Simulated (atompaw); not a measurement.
## Scattering properties, PAW (atompaw) potential for Er

Er (Z = 68), PAW, made with atompaw 4.2.0.5 (PBE, scalar-relativistic). Core [Kr] 4d10, reference 4f12 5s2 5p6 5d0 6s1.75 6p0.25. Waves: 5s (bound); 6s (bound); 5p (bound); 6p (bound); 5d (bound, empty); 5d channel at 0.4 Ry; 4f (bound); 4f channel at 2.15 Ry. Local part: bessel scheme, radius 2.00 bohr. Core correction: smooth core density matched at 2.20 bohr. Augmentation charge: sinc compensation charge, radius 2.45 bohr; PAW radius 3.00 bohr; waves and projectors: bloechl.

The phase is arctan(r·u′/u) with u = r·R(r), unwrapped; energies in Ry, scanned from -6 to 5 Ry. A pole is an energy at which the radial function vanishes at the test radius. The pseudo phase is shifted by a multiple of π to meet the all-electron one at the reference energy, and phase errors are pseudo minus all-electron; the curves can meet again beyond the range given. Levels narrower than the energy grid can be missing from the lists of poles.

```
channel  radius (bohr)  reference energy (Ry)  poles, all-electron  poles, pseudo  unbroken range about the reference energy with phases within 0.05 rad  phase error 1 Ry above the reference energy (rad)
      s           3.00                  -0.30          -3.81, 1.94    -3.81, 1.86                                                              below 3.3                                             -0.004
      p           3.00                  -0.10          -1.87, 3.24    -1.87, 3.22                                                        the whole range                                             -0.001
      d           3.00                  -0.09                 0.62     0.62, 1.97                                                              below 1.4                                             -0.002
      f           3.00                  -0.26          -0.24, 3.35    -0.24, 3.45                                                              below 4.3                                             +0.015
```

Phases in the d channel:

```
E (Ry)  all-electron  pseudo
 -6.00         1.434   1.433
 -5.52         1.428   1.427
 -5.04         1.421   1.420
 -4.56         1.413   1.412
 -4.08         1.404   1.403
 -3.60         1.392   1.391
 -3.12         1.378   1.377
 -2.64         1.360   1.359
 -2.16         1.335   1.334
 -1.68         1.298   1.297
 -1.20         1.235   1.234
 -0.72         1.089   1.088
 -0.24         0.340   0.340
  0.24        -1.324  -1.324
  0.72        -1.607  -1.607
  1.20        -1.736  -1.748
  1.68        -1.871  -2.228
  2.16        -2.132  -4.855
  2.64        -3.033  -5.042
  3.12        -4.132  -5.314
  3.60        -4.441  -6.009
  4.08        -4.563  -6.994
  4.56        -4.630  -7.403
```

The atompaw run behind this took 1.8 min (wall time) on one thread (processor not recorded).
